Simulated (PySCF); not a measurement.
Compound: C4H10N2Si.
Geometry (PBE0-D3(BJ)/def2-SVP, Å), atoms numbered from 1 in this order:
```
atom  x, y, z in Å
C1    -0.8693    0.5695    1.2801
N2    -0.9367   -0.2504    0.0871
Si3   -1.8447   -1.7350    0.0886
C4     0.0119    0.0353   -0.9541
C5     1.4303   -0.5414   -0.7603
C6     2.1815    0.0688    0.3287
N7     2.7690    0.5719    1.1899
H8    -0.7733    1.6345    1.0052
H9    -0.0252    0.3259    1.9496
H10   -1.7993    0.4636    1.8606
H11   -3.1165   -1.5035    0.8360
H12   -1.1549   -2.9065    0.7289
H13   -2.1064   -2.0957   -1.3383
H14   -0.3643   -0.3710   -1.9077
H15    0.0908    1.1296   -1.0884
H16    1.3703   -1.6267   -0.5757
H17    2.0126   -0.4071   -1.6870
```

The closed-shell ground state was solved at several levels (PySCF, density fitting, gas phase, non-relativistic).

```tsv
level	basis functions	HOMO (eV)	LUMO (eV)	gap (eV)	dipole (D)
KT3/pcSseg-1	176	-5.55	-0.67	4.88	3.13
CAM-B3LYP/def2-SVPD	224	-8.09	0.77	8.86	3.36
```

Q: Estimate the row for PBE0/pcSseg-1, a basis of 176 functions; the other rows only guide the guess.

A: HOMO -6.73 eV, LUMO 0.21 eV, gap 6.94 eV, dipole 3.25 D.

Q: Over all these levels, which gives the widest orbital gap and which the narrowest?

A: CAM-B3LYP/def2-SVPD (range-separated hybrid) has the widest, 8.86 eV, and KT3/pcSseg-1 (GGA) the narrowest, 4.88 eV. Functional and basis both differ between the two, so the spread mixes both effects.

Q: How far do the dipole and the HOMO energy spread over the levels?

A: The dipole runs from 3.13 to 3.36 D (mean 3.25 D) and the HOMO from -8.09 to -5.55 eV.

One conformer stands for the species.

Wall-clock times with 17 atoms in the input: PBE0/pcSseg-1 NMR shielding, 19 s; KT3/pcSseg-1 NMR shielding, 26 s; TDDFT CAM-B3LYP/def2-SVPD, 76 s. They ran on one thread of Arm Neoverse V2. This isn't a like-for-like benchmark. The hosts were shared, so the times are rough.
